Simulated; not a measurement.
Reactions of C$_{4}$H$_{8}$BF, SMILES `CC(C)=CBF`.

Gas-phase electronic energies from the program, PBE0-D4/def2-TZVP geometries. CBS: MP2 limit from def2 TZ/QZ plus the TZ coupled-cluster correction, frozen cores. This one scheme is used for every species. DFT in def2-TZVPP. For Se outer-core shells are correlated without core-valence functions, which leaves a few kJ/mol of doubt a bond. Scalar relativity is left out up to krypton. One conformer a species, not always the lowest.

```json
{"reaction": "`CC(C)=CBF` + ethanol → `CCOBF` + isobutene", "ωB97X-V (kJ/mol)": "-124", "CCSD(T)/CBS(def2) (kJ/mol)": "-125"}
{"reaction": "`CC(C)=CBF` + acetaldehyde → `CC(=O)C=C(C)C` + `BF`", "ωB97X-V (kJ/mol)": "33", "CCSD(T)/CBS(def2) (kJ/mol)": "34"}
{"reaction": "`CC(C)=CBF` + `C[SeH]` → `C[Se]BF` + isobutene", "ωB97X-V (kJ/mol)": "-41", "CCSD(T)/CBS(def2) (kJ/mol)": "-47"}
{"reaction": "`CC(C)=CBF` + `FCS` → `FBSCF` + isobutene", "ωB97X-V (kJ/mol)": "-47", "CCSD(T)/CBS(def2) (kJ/mol)": "-48"}
{"reaction": "`CC(C)=CBF` + dimethylamine → `CN(C)BF` + isobutene", "ωB97X-V (kJ/mol)": "-116", "CCSD(T)/CBS(def2) (kJ/mol)": "-119"}
{"reaction": "`CC(C)=CBF` + acetic acid → `CC(=O)OBF` + isobutene", "ωB97X-V (kJ/mol)": "-82", "CCSD(T)/CBS(def2) (kJ/mol)": "-84"}
{"reaction": "`CC(C)=CBF` + NH₃ → `CC(C)=CN` + `BF`", "ωB97X-V (kJ/mol)": "84", "CCSD(T)/CBS(def2) (kJ/mol)": "90"}
{"reaction": "`CC(C)=CBF` + `C=C(N)[SiH3]` → `C=C([SiH3])NBF` + isobutene", "ωB97X-V (kJ/mol)": "-103", "CCSD(T)/CBS(def2) (kJ/mol)": "-107"}
```

Largest T1 diagnostic: 0.015, for `CC(=O)OBF`.

Wall times of runs on species here (4 to 17 atoms): PBE0-D4/def2-TZVPP single point (19 runs), 0.3 to 4.3 s each on 2 to 4 threads, plus one NVIDIA H100 GPU for one of the runs; PBE0-D4/def2-TZVP vibrational analysis (15 runs), 2.1 s to 2.5 min each on 2 to 4 threads. They ran on various AMD EPYC, Arm Neoverse and Intel Xeon processors (where recorded). Some hosts and some GPUs were shared, and the program was a development build.
